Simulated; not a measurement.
Md IV, 98 electrons, occupied as [Rn] 5f10.5 7p1.5 (fractional occupations, a model configuration).

All-electron calculation, scalar-relativistic Kohn-Sham, PBE, spin-unpolarised, spherical densities, point nucleus. Program: a radial shooting solver on a logarithmic mesh with Libxc functionals.

Energy parts (hartree):
part                       energy
total                 -35650.9838
kinetic                44091.6517
electron-nucleus      -92102.5387
Hartree                12919.5031
exchange-correlation    -559.6000

Orbitals (lengths in bohr, moments of r in powers of bohr; <r^-3> diverges for s and p1/2; r(max) is where P^2 peaks):
orbital  occ.  eigenvalue (hartree)  <r^-3>       <r^4>    r(max)
1s          2             -5392.558       -   1.158e-07  0.006740
2s          2             -1047.622       -  0.00001511   0.04142
2p          6             -835.7286   71570  0.00001547   0.03660
3s          2             -273.3296       -   0.0005323    0.1182
3p          6             -215.8272   18030   0.0006939    0.1237
3d         10             -173.5737    1816   0.0005441    0.1016
4s          2             -74.47587       -     0.01028    0.2622
4p          6             -55.80148    4978     0.01517    0.2855
4d         10             -39.69849   465.5     0.01859    0.2879
4f         14             -23.52127   107.7     0.01864    0.2458
5s          2             -18.46660       -      0.1647    0.5322
5p          6             -12.45931    1301      0.2824    0.5979
5d         10              -6.89937   103.2      0.5301    0.6647
6s          2              -3.81586       -       3.547     1.102
6p          6              -2.34067   222.7       8.527     1.327
5f       10.5              -1.79852   13.89       2.484    0.7908
7p        1.5              -0.76756   38.22       237.0     3.218

The highest occupied level is 7p at -20.886 eV. Summed over all electrons, <r^2> = 62.48 bohr^2, which gives a Langevin (diamagnetic) susceptibility term of -49.5 x 10^-6 cm^3/mol.

Run time: the run behind this took 0.22 s on one thread (processor not recorded).
